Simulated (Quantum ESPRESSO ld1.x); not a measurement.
Input (ld1.x (Quantum ESPRESSO 7.5)):

```
 &input
    atom='U',
    iswitch=1,
    rel=1,
    lsd=1,
    dft='PZ',
    config='[Ar] 3d10 4s2 4p1 5s0 4d0',
    verbosity='high',
    prefix='ld1',
    max_out_wfc=37,
    file_charge='ld1.rho',
 /
```

Command: `OMP_NUM_THREADS=1 ld1.x < ld1.in > ld1.out`

Standard output:

```
     Program LD1 v.7.5 starts

     --------------------------- All-electron run ----------------------------

     scalar relativistic calculation

     atomic number is 92.00
     dft =PZ   lsd =1 sic =0 latt =0  beta=0.20 tr2=1.0E-14
     Exchange-correlation= PZ
                           (   1   1   0   0   0   0   0)
     mesh =2141 r(mesh) =  99.30654 a.u. xmin = -8.00 dx = 0.00800
     1 Ry =  13.60569312 eV, c = 137.03599908

     n l     nl                  e(Ry)          e(Ha)          e(eV)
     1 0     1S 1( 1.00)   -8802.650908135   -4401.325454068-119766.1669249
     2 0     2S 1( 1.00)   -1864.969288777    -932.484644388 -25374.1998269
     2 1     2P 1( 3.00)   -1595.203653322    -797.601826661 -21703.8513758
     3 0     3S 1( 1.00)    -659.158454443    -329.579227222  -8968.3076506
     3 1     3P 1( 3.00)    -583.415668616    -291.707834308  -7937.7745503
     3 2     3D 1( 5.00)    -520.962408647    -260.481204323  -7088.0546607
     4 0     4S 1( 1.00)    -325.513669673    -162.756834836  -4428.8390969
     4 1     4P 1( 1.00)    -296.881712716    -148.440856358  -4039.2814770
     5 0     5S 1( 0.00)    -193.474428302     -96.737214151  -2632.3536986
     4 2     4D 1( 0.00)    -272.043745635    -136.021872818  -3701.3437191
     1 0     1S 2( 1.00)   -8802.530053531   -4401.265026766-119764.5226143
     2 0     2S 2( 1.00)   -1864.894996139    -932.447498069 -25373.1890241
     2 1     2P 2( 3.00)   -1595.105070280    -797.552535140 -21702.5100852
     3 0     3S 2( 1.00)    -659.045732765    -329.522866383  -8966.7739940
     3 1     3P 2( 3.00)    -583.288724189    -291.644362094  -7936.0473834
     3 2     3D 2( 5.00)    -520.849080238    -260.424540119  -7086.5127491
     4 0     4S 2( 1.00)    -324.973417312    -162.486708656  -4421.4885891
     4 1     4P 2( 0.00)    -296.332302653    -148.166151327  -4031.8063723
     5 0     5S 2( 0.00)    -193.180478188     -96.590239094  -2628.3543036
     4 2     4D 2( 0.00)    -271.520919566    -135.760459783  -3694.2303081

     final scf error:  9.2E-15 reached in  17 iterations

     Etot =  -49615.679431 Ry,  -24807.839716 Ha, -675055.708431 eV
     Total magnetization:    1.00 Bohr mag.

     Ekin =   59433.832569 Ry,   29716.916285 Ha,  808638.487060 eV
     Encl = -116367.426780 Ry,  -58183.713390 Ha,-1583259.498286 eV
     Eh   =    7940.218956 Ry,    3970.109478 Ha,  108032.182444 eV
     Exc  =    -622.304176 Ry,    -311.152088 Ha,   -8466.879649 eV

     normalization and overlap integrals

     s(1S/1S) =  1.000000  <r> =   0.0136  <r2> =    0.0003  r(max) =   0.0081
     s(1S/2S) = -0.054276
     s(1S/3S) = -0.024117
     s(1S/4S) = -0.013812
     s(1S/5S) = -0.009282
     s(2S/2S) =  1.000000  <r> =   0.0572  <r2> =    0.0039  r(max) =   0.0481
     s(2S/3S) = -0.015911
     s(2S/4S) = -0.008616
     s(2S/5S) = -0.005680
     s(2P/2P) =  1.000000  <r> =   0.0533  <r2> =    0.0035  r(max) =   0.0413
     s(2P/3P) = -0.012031
     s(2P/4P) = -0.006380
     s(3S/3S) =  1.000000  <r> =   0.1453  <r2> =    0.0242  r(max) =   0.1351
     s(3S/4S) = -0.006501
     s(3S/5S) = -0.004020
     s(3P/3P) =  1.000000  <r> =   0.1486  <r2> =    0.0256  r(max) =   0.1373
     s(3P/4P) = -0.005526
     s(3D/3D) =  1.000000  <r> =   0.1343  <r2> =    0.0209  r(max) =   0.1115
     s(3D/4D) = -0.004193
     s(4S/4S) =  1.000000  <r> =   0.2862  <r2> =    0.0922  r(max) =   0.2843
     s(4S/5S) = -0.003362
     s(4P/4P) =  1.000000  <r> =   0.2980  <r2> =    0.1006  r(max) =   0.2983
     s(5S/5S) =  1.000000  <r> =   0.4760  <r2> =    0.2538  r(max) =   0.4937
     s(4D/4D) =  1.000000  <r> =   0.2930  <r2> =    0.0983  r(max) =   0.2889
     s(1S/1S) =  1.000000  <r> =   0.0136  <r2> =    0.0003  r(max) =   0.0081
     s(1S/2S) = -0.054276
     s(1S/3S) = -0.024119
     s(1S/4S) = -0.013820
     s(1S/5S) = -0.009267
     s(2S/2S) =  1.000000  <r> =   0.0572  <r2> =    0.0039  r(max) =   0.0481
     s(2S/3S) = -0.015911
     s(2S/4S) = -0.008620
     s(2S/5S) = -0.005671
     s(2P/2P) =  1.000000  <r> =   0.0533  <r2> =    0.0035  r(max) =   0.0413
     s(2P/3P) = -0.012032
     s(2P/4P) = -0.006382
     s(3S/3S) =  1.000000  <r> =   0.1453  <r2> =    0.0241  r(max) =   0.1351
     s(3S/4S) = -0.006505
     s(3S/5S) = -0.004014
     s(3P/3P) =  1.000000  <r> =   0.1485  <r2> =    0.0256  r(max) =   0.1373
     s(3P/4P) = -0.005528
     s(3D/3D) =  1.000000  <r> =   0.1343  <r2> =    0.0209  r(max) =   0.1115
     s(3D/4D) = -0.004196
     s(4S/4S) =  1.000000  <r> =   0.2861  <r2> =    0.0922  r(max) =   0.2843
     s(4S/5S) = -0.003360
     s(4P/4P) =  1.000000  <r> =   0.2980  <r2> =    0.1006  r(max) =   0.2959
     s(5S/5S) =  1.000000  <r> =   0.4766  <r2> =    0.2543  r(max) =   0.4977
     s(4D/4D) =  1.000000  <r> =   0.2929  <r2> =    0.0982  r(max) =   0.2889

     ------------------------ End of All-electron run ------------------------
```

Run on one thread of a shared host, so times are rough (Intel(R) Xeon(R) Processor @ 2.60GHz): 0.67 s of CPU time, 0.73 s wall, 17 iterations on 2141 mesh points.
